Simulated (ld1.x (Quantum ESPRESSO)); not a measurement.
Logarithmic derivatives: thulium, RRKJ

thulium, norm-conserving RRKJ (Kleinman–Bylander form), made with ld1.x (Quantum ESPRESSO) 7.5 (PBE, scalar-relativistic). Core [Kr] 4d10, reference 4f13 5s2 5p6 5d0 6s2 6p0. Waves: 5s (bound): rc 1.85 bohr; 5p (bound): rc 2.40 bohr; 5d (bound, empty): rc 2.20 bohr; 4f (bound): rc 0.55 bohr. Local part: all-electron potential smoothed inside 2.05 bohr (lloc = -2). Core correction: a·sin(br)/r model core inside 0.40 bohr.

Occupied shells without a wave of their own: 6s. They enter only through the test configuration that unscreens the potential, and ld1.x also counts them in the model core charge.

The phase is arctan(r·u′/u) with u = r·R(r), unwrapped; energies in Ry, scanned from -6 to 5 Ry. A pole is an energy at which the radial function vanishes at the test radius. The pseudo phase is shifted by a multiple of π to meet the all-electron one at the reference energy, and phase errors are pseudo minus all-electron; the curves can meet again beyond the range given. Levels narrower than the energy grid can be missing from the lists of poles.

Q: For each channel, where are the poles, and over which energies does the pseudopotential scatter like the atom?

A:

```csv
channel,radius (bohr),reference energy (Ry),"poles, all-electron","poles, pseudo",unbroken range about the reference energy with phases within 0.05 rad,phase error 1 Ry above the reference energy (rad)
s,2.61,-3.92,"-3.84, 3.55","-3.84, 2.18",below -0.8,-0.002
p,2.61,-1.98,-1.73,"-1.73, 4.97",below 1.2,-0.001
d,2.61,-0.06,1.14,1.15,below 3.6,+0.001
f,2.61,-0.23,"-0.18, 4.54",-0.18,below 1.2,+0.021
```

A Bessel basis up to 400 Ry misses an occupied level by 0.32 Ry, so cutoffs and ghosts were not judged. The potential misses its own reference levels by up to 0.4 eV. ld1.x takes every shell without a wave as core, so the model core holds the 6s electrons as well and exchange and correlation see them twice. This cancels in the reference configuration, but the file is broken for other ones, and its errors say nothing about a proper core correction.

Phases in the d channel:

| E (Ry) | all-electron | pseudo |
| --- | --- | --- |
| -6.00 | 1.412 | 1.412 |
| -5.74 | 1.409 | 1.409 |
| -5.48 | 1.405 | 1.405 |
| -5.22 | 1.400 | 1.400 |
| -4.96 | 1.396 | 1.396 |
| -4.70 | 1.391 | 1.391 |
| -4.44 | 1.385 | 1.385 |
| -4.18 | 1.379 | 1.379 |
| -3.92 | 1.372 | 1.372 |
| -3.66 | 1.365 | 1.365 |
| -3.40 | 1.356 | 1.356 |
| -3.14 | 1.347 | 1.347 |
| -2.88 | 1.335 | 1.336 |
| -2.62 | 1.323 | 1.323 |
| -2.36 | 1.307 | 1.307 |
| -2.10 | 1.288 | 1.288 |
| -1.84 | 1.265 | 1.265 |
| -1.58 | 1.234 | 1.234 |
| -1.32 | 1.193 | 1.193 |
| -1.06 | 1.132 | 1.133 |
| -0.80 | 1.036 | 1.036 |
| -0.54 | 0.857 | 0.857 |
| -0.28 | 0.454 | 0.454 |
| -0.02 | -0.377 | -0.377 |
| 0.24 | -1.035 | -1.034 |
| 0.50 | -1.317 | -1.317 |
| 0.76 | -1.457 | -1.456 |
| 1.02 | -1.541 | -1.540 |
| 1.28 | -1.601 | -1.600 |
| 1.54 | -1.649 | -1.647 |
| 1.80 | -1.691 | -1.688 |
| 2.06 | -1.732 | -1.729 |
| 2.32 | -1.776 | -1.771 |
| 2.58 | -1.825 | -1.818 |
| 2.84 | -1.887 | -1.876 |
| 3.10 | -1.970 | -1.953 |
| 3.36 | -2.094 | -2.063 |
| 3.62 | -2.298 | -2.240 |
| 3.88 | -2.663 | -2.548 |
| 4.14 | -3.239 | -3.064 |
| 4.40 | -3.780 | -3.637 |
| 4.66 | -4.102 | -4.015 |
| 4.92 | -4.282 | -4.227 |

Time and hardware: the calculation behind this took 2.4 s on one thread (processor not recorded).
